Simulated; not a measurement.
Neutral thorium, 90 electrons, occupied as [Rn] 6d2 7s2 (the NIST ground configuration). All-electron calculation, Dirac Kohn-Sham, PBE, spin-unpolarised, spherical densities, point nucleus; open shells fill j = l - 1/2 first. Program: a radial shooting solver on a logarithmic mesh with Libxc functionals.

Radial electron density D(r) = 4 pi r^2 rho(r):

```
   r/bohr * D(r) (the largest magnitude, 173, reaches the edge; | marks zero)
0.0006567 |   *
0.0009044 |     *
 0.001246 |        *
 0.001715 |            *
 0.002362 |                  *
 0.003253 |                         *
  0.00448 |                                 *
 0.006169 |                                       *
 0.008428 |                                           *
  0.01161 |                                          *
  0.01598 |                                      *
  0.02201 |                                       *
  0.03031 |                                               *
  0.04174 |                                                      *
  0.05749 |                                                 *
  0.07917 |                                           *
    0.109 |                                                   *
   0.1501 |                                              *
   0.2068 |                               *
   0.2847 |                                    *
   0.3921 |                            *
     0.54 |             *
   0.7436 |          *
    1.024 |     *
    1.399 |  *
    1.927 | *
    2.653 |*
    3.654 *
    5.032 *
    6.929 *
    9.543 *
    13.14 *
```

D(r) has 4 maxima, at r = 0.00920, 0.0434, 0.121, 0.301 bohr, and minima at 0.0186, 0.0767, 0.215 bohr, inside which lie 2.06, 10.92, 30.06 electrons.

The calculation behind this took 0.23 s of wall time on one thread (processor not recorded).
